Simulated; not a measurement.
`C#CC#CC` + `N=C[SiH3]` → `C/N=C\[SiH3]` + `C#CC#C`  (substitution at a C–C bond)

Gas-phase electronic energies from the program, PBE0-D4/def2-TZVP geometries. CCSD(T)/CBS adds triple-zeta CCSD(T) − MP2 to the extrapolated MP2 energy (def2 sets, frozen cores). This one scheme is used for every species. Functionals use def2-TZVPP. Each species was taken in one conformer, which may not be the lowest.

`C#CC#CC`:

```xyz
9

C     1.685   -1.682   -2.094
C     1.045   -1.042   -1.298
C     0.321   -0.318   -0.398
C    -0.321    0.322    0.400
C    -1.090    1.087    1.354
H     2.250   -2.247   -2.797
H    -0.551    1.990    1.653
H    -1.290    0.499    2.253
H    -2.049    1.391    0.927
```

`N=C[SiH3]`:

Cartesian coordinates in Å:
```
N 0.095 -1.278 -1.136
C -0.511 -0.494 -0.342
Si 0.468 0.803 0.620
H -0.553 -1.928 -1.589
H -1.602 -0.544 -0.192
H 0.261 0.582 2.077
H -0.062 2.153 0.286
H 1.904 0.705 0.275
```

`C/N=C\[SiH3]`:

Z-matrix (Å, degrees):
```
C
N 1 1.436
H 1 1.094 2 108.8
H 1 1.094 2 108.8 3 115.9
H 1 1.100 2 114.9 3 -122.0
C 2 1.266 1 119.6 3 121.9
Si 6 1.905 2 128.5 1 0.0
H 6 1.096 2 115.3 1 180.0
H 7 1.487 6 111.6 2 -60.6
H 7 1.487 6 111.6 2 61.1
H 7 1.485 6 107.0 2 -179.8
```

`C#CC#C`:

```xyz
6

C    -0.647   -0.876    1.540
C    -0.234   -0.317    0.557
C     0.234    0.317   -0.557
C     0.647    0.876   -1.540
H    -1.012   -1.371    2.409
H     1.012    1.371   -2.409
```

```csv
level,ΔE (kJ/mol)
revPBE-D4,43.0
r2SCANh-D4,48.0
ωB97M-V,46.7
PBE0,51.3
BHLYP,52.5
CAM-B3LYP,49.7
MP2/def2-TZVPP,47.4
CCSD/def2-TZVPP,46.6
```

Question: What does CCSD(T)/CBS give? (Best estimate.)

Answer: The calculation gave: +45.0 kJ/mol. The listed levels differ from it by -2.0, 3.0, 1.7, 6.3, 7.5, 4.7, 2.4, 1.6 kJ/mol.

Question: What do rigid-rotor, harmonic-oscillator terms from PBE0-D4/def2-TZVP frequencies (298.15 K, 1 bar) make of the CCSD(T)/CBS value? (An estimate is asked.)

Answer: the program gave: ΔZPE = -0.6 kJ/mol, ΔH = +43.9 kJ/mol, ΔS = -17 J/(mol·K), ΔG = +48.8 kJ/mol.

Largest T1 diagnostic among the species: 0.014.

From BLYP to BHLYP (50 % exact exchange), in def2-TZVPP and without D4, ΔE moves by +3.3 kJ/mol. Leaving LDA and LC-ωPBE aside and taking each functional with its dispersion term where it has one, the values, not all of them listed here, spread over 7.2 kJ/mol, from revPBE-D4 to PBE-QIDH. LDA lies −5.0 kJ/mol from PBE without D4. The D4 term adds −4.5 kJ/mol with B3LYP and −2.4 kJ/mol with PBE0; it sums over pairs of atoms, weighted by their polarisabilities, and B3LYP, whose exchange is more repulsive, gets the larger term.

B3LYP here is the variant with VWN-RPA as its local correlation; programs differ in this.

CCSD(T)/CBS has its own doubt, a few kJ/mol and more with outer-core shells, so smaller differences from it don't rank the levels.

Wall-clock times of runs on species here (6 to 11 atoms): revPBE-D4/def2-TZVPP single point (4 runs), 0.7 to 2.8 s each; LC-wPBE/def2-TZVPP single point (4 runs), 0.8 to 3.7 s each; r2SCANh-D4/def2-TZVPP single point (4 runs), 1.5 to 7.5 s each; B97M-V/def2-TZVPP single point (4 runs), 2.7 to 15 s each; PBE0-D4/def2-TZVP relaxation (4 runs), 6.5 to 32 s each; PBE0-D4/def2-TZVP vibrational analysis (4 runs), 24 s to 3.1 min each. They ran on 2 to 4 threads of various Arm Neoverse and Intel Xeon processors. The hosts were shared, and the program was a development build.
